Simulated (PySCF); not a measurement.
How methods differ on the ionisation energy of Am⁷⁶⁺

Am⁷⁶⁺ [Ar] 3d1 [3d3/2^1, M_J = 3/2] → Am⁷⁷⁺ [Ar], as a difference of total energies. All numbers are calculated (PySCF 2.14, the two-component X2C-1e Hamiltonian, in an even-tempered Gaussian basis (15 s from 30 bohr⁻², ratio 2.8; 13 p from 39 bohr⁻², ratio 2.8; 8 d from 39 bohr⁻², ratio 2.8; 3 f from 120 bohr⁻², ratio 3)). Correlated levels: [Ne] frozen; the 72 highest virtual spinors dropped. "Screened" scales the spin-orbit matrix elements by Boettger's factors to mimic the two-electron term; Breit and QED terms are absent.

```
                    method  ionisation energy (eV)
           GHF (spin-free)                  9817.1
          GMP2 (spin-free)                  9816.7
 GHF (screened spin-orbit)                  9965.2
GMP2 (screened spin-orbit)                  9965.0
```

Breit and QED terms and the two-electron picture change are absent.

The spin-free rows lack the spin-orbit shift.

For comparison: 9960 ± 110 eV (theoretical estimate listed by NIST; NIST Atomic Spectra Database, ionization energies).
